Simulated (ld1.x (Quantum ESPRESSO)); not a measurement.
neptunium (Np): one change to a TM potential, before and after

- Element: Np (Z = 93)
- Generator: ld1.x (Quantum ESPRESSO) 7.5
- Type: norm-conserving Troullier–Martins (Kleinman–Bylander form)
- Functional: PBE
- Relativity: scalar-relativistic
- Frozen core: [Xe] 4f14 5d10 6s2
- Valence charge: 13
- Reference configuration: 5f4 6p6 6d1 7s2 7p0
- Partial waves: 6p (bound): rc 1.70 bohr; 6d (bound): rc 3.00 bohr; 5f (bound): rc 1.75 bohr; 7s (bound): rc 2.80 bohr
- Local potential: the s channel
- Core correction: a·sin(br)/r model core, default radius (core density twice the valence density)

All-electron outer shells of the reference configuration (PBE, scalar-relativistic, ld1.x):

```csv
shell,level (eV),outermost node (bohr),outermost maximum (bohr)
5d,-104.66,0.42,0.78
6s,-49.96,0.76,1.32
6p,-23.99,0.87,1.58
7s,-4.30,1.71,3.42
5f,-4.27,0.43,1.02
6d,-2.26,1.05,2.35
7p,-1.14,2.17,4.92
```

Change: wave 5f (bound): rc 1.75 bohr becomes 5f (bound): rc 1.52 bohr.

Cutoffs: the cutoffs (Ry, on a coarse ladder) from which the occupation-weighted sum of valence levels, in a spherical-Bessel basis at the reference potential, stays within 10 and 1 mRy of its value at 400 Ry; they do not see the model core or the augmentation charge, which bear on the density cutoff. Errors are all-electron minus pseudo energies relative to the spin-unpolarised reference configuration.

Q: How do hardness, ghosts and transferability respond?

A: The potential gets harder (90 Ry and 100 Ry → 110 Ry and 120 Ry); the number of tests that count goes from 7 to 6; of the 6 tests that both files solve, the error grows in 1 and shrinks in 0 by more than 15 % and 0.3 meV (median size 44.8 → 45.0 meV); neither file shows a bound ghost at the reference potential, the only one tested. A smaller radius makes the pseudo-wave follow the all-electron one further in, where it bends more sharply, so more plane waves are needed.

```tsv
quantity	base	changed
cutoff, loose	90 Ry	110 Ry
cutoff, tight	100 Ry	120 Ry
loose cutoff by channel (10 mRy a level)	p 25 Ry, d 8 Ry, f 80 Ry, s 8 Ry	p 25 Ry, d 8 Ry, f 100 Ry, s 8 Ry
bound ghosts	none	none
tests counted (converged, no solver errors)	7 of 7	6 of 7
error for 5f4 6p6 6d1 7s1 7p0, meV [ΔE 6.82 eV]	-4.8	-4.8
error for 5f4 6p6 6d1 7s0 7p0, meV [ΔE 19.07 eV]	-29	-29
error for 5f4 6p6 6d0 7s0 7p0, meV [ΔE 37.42 eV]	-61	-61
error for 5f3 6p6 6d2 7s1 7p0, meV [ΔE 10.53 eV]	-179	-212
error for 5f4 6p6 6d2 7s1 7p0, meV [ΔE 2.11 eV]	-9.9	-10.0
error for 5f4 6p6 6d0 7s2 7p1, meV [ΔE 1.56 eV]	-272	-272
s: phases at 3.23 bohr within 0.05 rad from the reference energy up to (Ry; the scan ends near 5)	0.3	0.3
p: phases at 3.23 bohr within 0.05 rad from the reference energy up to (Ry; the scan ends near 5)	-0.3	-0.3
d: phases at 3.23 bohr within 0.05 rad from the reference energy up to (Ry; the scan ends near 5)	1.7	1.7
f: phases at 3.23 bohr within 0.05 rad from the reference energy up to (Ry; the scan ends near 5)	0.2	0.2
```

Changed file: Tests not counted: 5f4 6p6 6d1 7s0 7p1 (solver errors, printed error -410 meV).

The phases are scanned on a grid, which can step over a narrow ghost, so a range of agreement may be shorter than given.

Of two timed runs behind this, the shorter took 1.9 s of wall time and the longer 2 s, on one thread (processor not recorded).
